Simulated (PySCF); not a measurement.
## SnAt⁺ at PBE

Level: PBE. Sn def2-SVP with ECP28, At def2-SVP with ECP60; scalar-relativistic core potentials (PySCF 2.14).

- state: ¹Σ⁺ (singlet), closed shell
- bond length: 2.722 Å
- harmonic wavenumber: 200 cm⁻¹
- force constant: 1.79 mdyn/Å
- rotational constant Be: 0.02981 cm⁻¹
- anharmonicity ωexe: 0.306 cm⁻¹
- vibration–rotation constant αe: 6.24e-05 cm⁻¹
- HOMO–LUMO gap: 2.71 eV
- bond order (Mayer): 1.82
- dipole moment (positive dipole points towards At; it is taken about the centre of mass and depends on that origin): -4.91 D

Spin–orbit coupling is left out, which matters for elements this heavy, above all for dissociation energies.
